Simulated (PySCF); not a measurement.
## Levels of Bk⁶⁸⁺ from EOM-EA-GCCSD

Reference: closed-shell Bk⁶⁹⁺, [Ar] 3d10; one electron is added. Calculated with PySCF 2.14, two-component X2C-1e with screened spin-orbit coupling, an even-tempered Gaussian basis (17 s from 8.6 bohr⁻², ratio 2.6; 15 p from 11 bohr⁻², ratio 2.6; 10 d from 11 bohr⁻², ratio 2.6; 5 f from 12 bohr⁻², ratio 2.8); frozen [Ar]; the 94 highest virtual spinors dropped; of the others 70 kept and the rest restored at second order. No Breit or QED terms. Binding energies in eV.

```csv
level,Koopmans
4s1/2,5360.5
4p1/2,5198.3
4p3/2,4753.2
```

Problem. How does correlation move these levels?

Solution. 4s1/2: second order 5362.2, EOM-CCSD 5362.2; 4p1/2: second order 5200.0, EOM-CCSD 5200.0; 4p3/2: second order 4754.6, EOM-CCSD 4754.5.

For comparison, the ionisation energy of Bk⁶⁸⁺ is 5360 ± 50 eV (theoretical estimate listed by NIST; NIST Atomic Spectra Database, ionization energies).

The PySCF run behind this needed 4.1 s on one thread of AMD EPYC 9R45. The host was shared with other jobs, which can slow a run. Work shared with other runs, such as the integrals, isn't counted.
